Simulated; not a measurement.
Kinetic energies: the exact non-interacting value of the Kohn-Sham orbitals and orbital-free approximations, in hartree. Species: Lr2+ [Rn] 5f14 7s1; Cn [Rn] 5f14 6d10 7s2; Li+ [He]. Calculated with a radial shooting solver on a logarithmic mesh with Libxc functionals: non-relativistic Kohn-Sham, exchange-only LDA, spin-polarised, spherical densities, point nucleus. Every spin shell is full or empty, so the densities are truly spherical. Functionals are evaluated on that one density, not self-consistently.

functional         Lr2+       Cn      Li+
exact           33539.8  40918.2  7.00865
Thomas-Fermi      32117    39227   6.3058
TF + vW           43013    52150   13.314
TF + vW/9         33327    40663   7.0846
TF + vW/5         34296    41812   7.7076
LC94              33553    40934   7.0579
APBEK             33558    40939   7.0511
revAPBEK          33598    40986   7.1131
Thakkar           33258    40564   7.0769
Pearson           33285    40615   6.7432
LKT               38392    46655   11.239
PG1               37313    45375   10.710
DePristo-Kress    33474    40835   7.0802
Ernzerhof         33388    40734   7.3296

Run times: 3 timed runs behind this took 0.06 to 0.39 s of wall time each, on one thread (processor not recorded).
